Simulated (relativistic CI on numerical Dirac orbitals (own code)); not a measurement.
Method of calculation: Dirac-Coulomb-Breit CI, separate exchange-only KLI orbitals for each configuration, QED by a radiative potential, unscaled Slater integrals (own radial code, finite nucleus).

The strongest absorption lines from the ground level of an ion, among the configurations computed and to levels below about 53700 eV (vacuum wavelength in nm, gf): 0.02322 (0.016), 0.02361 (0.023), 0.02523 (0.035), 0.02617 (0.059), 0.03104 (0.086), 0.03477 (0.27), 0.08521 (0.65), 5.9577 (0.003).

Task: Which ion is it?
A. Bh CV
B. Lv CXII
C. Lv CXVI
D. Lv CXIV

Result: D. Lv CXIV has 3 electrons and the ground level 2s ²S1/2; the strongest line goes to 2p ²P°3/2. The pattern of lines fixes the number of electrons, and along that sequence the line energies rise steadily with the charge (about as its square where n changes within one kind of shell, about linearly where n is kept but much faster in heavy ions where fine structure, which grows about as Z⁴, sets the gap, and irregularly where shells cross), which fixes Z. Configurations outside the model, such as inner-shell arrays, can give stronger lines. At this charge energies of transitions that change n are usually good to better than 1 %, and those within a shell (Δn = 0) to a few per cent.

Cost: the calculation behind this took 1.1 s of wall time on one thread (processor not recorded).
